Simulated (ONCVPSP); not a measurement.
## PBEsol ONCV dataset for niobium, scalar-relativistic all-electron reference.

ONCVPSP 4.0.1 input, shortened (lines: element, Z, core and valence counts, functional; n l f; lmax; l rc ep ncon nbas qcut; lloc lpopt rc5 dvloc0; l nproj debl; icmod fcfact rcfact), PBEsol, scalar-relativistic:

```
  Nb 41.00    6    4  -116133      upf
    1    0    2.00
    2    0    2.00
    2    1    6.00
    3    0    2.00
    3    1    6.00
    3    2   10.00
    4    0    2.00
    4    1    6.00
    4    2    4.00
    5    0    1.00
    2
    0    2.10    0.00    4    8    7.10
    1    1.65    0.00    4    9   10.30
    2    2.50    0.00    4    9    6.50
    4    5    1.05   -1.00
    0    2    2.40
    1    1    1.40
    2    2    1.70
    1    0.35    0.00
```

Task: Does the generator finish with these settings?

Result: Yes, a potential is produced and its reference levels are reproduced.

Task: Estimate the cutoffs (Ha) at which the residual kinetic energy of the hardest occupied pseudo-wave falls to 1 and 0.1 mHa per electron.

Result: 27 Ha and 34 Ha.

Task: What does a ghost test show?

Result: No bound ghost flagged; GHOST(+) flagged for s at 60.2 eV.

Task: Which valence shell sets the plane-wave cutoff?

Result: 4p: 27 Ha for 1 mHa per electron, against 14 Ha for 4s.

Its largest configuration-test error is -1.7 meV (4s2 4p6 4d4 5s0). 1 of 4 tests not solved or not reliable.

Cost: the ONCVPSP run behind this took 3.3 s of wall time on one thread (processor not recorded).
